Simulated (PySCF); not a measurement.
**A survey of ¹⁵N NMR shifts**

Method: shielding tensors at PBE0/pcSseg-1 (GIAO), geometry: GFN2-xTB, in PySCF 2.14.0 with density-fitted response routines (equivalent nuclei averaged, non-relativistic Hamiltonian, single conformer, isolated molecule).

Shieldings were converted by a linear fit to measured shifts: ¹⁵N: δ = -148.07 − 0.921σ (rms 6.3 ppm, 71 shifts vs CH3NO2, solution or neat liquid). Occasional misses reach two or three times the rms, and more in compound classes unlike the fitted ones.

Give the ¹⁵N shifts of `Cc1snnc1[Si](C)(C)C`, `C=CC(=N)C=C`, `C/N=C\[C@H]1[SiH2]O[SiH2]C1=O`, `C=CO[Si@](O)([SiH3])CC#N`.

## Answers


```csv
compound,environment,δ (ppm)
[CH3:1][c:2]1[s:3][n:4][n:5][c:6]1[Si:7]([CH3:8])([CH3:9])[CH3:10],N5: pyridine-type nitrogen of an azole,59.7
[CH3:1][c:2]1[s:3][n:4][n:5][c:6]1[Si:7]([CH3:8])([CH3:9])[CH3:10],N4: pyridine-type nitrogen of an azole,27.1
C=CC(=N)C=C,imine nitrogen,-102.7
C/N=C\[C@H]1[SiH2]O[SiH2]C1=O,imine nitrogen,-57.8
C=CO[Si@](O)([SiH3])CC#N,nitrile nitrogen,-120.0
```

Cost: 4 timed runs behind this (PBE0/pcSseg-1 NMR shielding; inputs of 13 to 22 atoms) took 13 s to 2.6 min of wall time each, on one thread of Arm Neoverse V1 or Intel Xeon 6975P-C (where recorded). Some hosts were shared with other jobs.
